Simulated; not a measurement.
Species: Rn3+. Configuration: [Hg] 6p3. All-electron calculation, scalar-relativistic Kohn-Sham, SCAN, spin-polarised, spherical densities, finite nucleus; open shells are filled with parallel spins first (spin-orbit coupling, left out, can overturn this in heavy ions); meta-GGA in the generalised Kohn-Sham scheme; Fermi nuclear charge, rms radius 5.6915 fm. Program: a radial shooting solver on a logarithmic mesh with Libxc functionals.

Local quantities along the radius. ELF = 1/(1 + alpha^2) is the electron localisation function; alpha = (tau - tau_W)/tau_unif compares the Pauli kinetic energy density with that of the uniform gas (summed over spins). tau is taken from the large components.

| r (bohr) | ELF | alpha |
|---|---|---|
| 0.0005829 | 1.000 | 0.01915 |
| 0.0007837 | 1.000 | 0.02042 |
| 0.001054 | 1.000 | 0.02234 |
| 0.001417 | 0.999 | 0.02525 |
| 0.00192 | 0.999 | 0.02989 |
| 0.002581 | 0.999 | 0.03716 |
| 0.00347 | 0.998 | 0.04940 |
| 0.004666 | 0.995 | 0.07154 |
| 0.006273 | 0.987 | 0.1152 |
| 0.008434 | 0.958 | 0.2104 |
| 0.01134 | 0.842 | 0.4328 |
| 0.01537 | 0.541 | 0.9215 |
| 0.02066 | 0.338 | 1.399 |
| 0.02778 | 0.443 | 1.121 |
| 0.03735 | 0.688 | 0.6729 |
| 0.05021 | 0.724 | 0.6170 |
| 0.06751 | 0.468 | 1.066 |
| 0.09076 | 0.377 | 1.284 |
| 0.123 | 0.667 | 0.7071 |
| 0.1654 | 0.624 | 0.7770 |
| 0.2223 | 0.293 | 1.552 |
| 0.2989 | 0.611 | 0.7975 |
| 0.4019 | 0.689 | 0.6722 |
| 0.5404 | 0.355 | 1.347 |
| 0.7265 | 0.486 | 1.028 |
| 0.9846 | 0.655 | 0.7253 |
| 1.324 | 0.420 | 1.176 |
| 1.78 | 0.500 | 0.9999 |
| 2.393 | 0.741 | 0.5916 |
| 3.217 | 0.537 | 0.9291 |
| 4.325 | 0.069 | 3.686 |
| 5.815 | 0.001 | 37.05 |

On this mesh the ELF has minima near r = 0.021, 0.079, 0.22, 0.63, 1.5 bohr, which separate the shells, and maxima near 0.043 (0.74), 0.14 (0.71), 0.35 (0.72), 0.98 (0.66), 2.4 (0.74).

The run behind this took 0.45 s of wall time on one thread (processor not recorded).
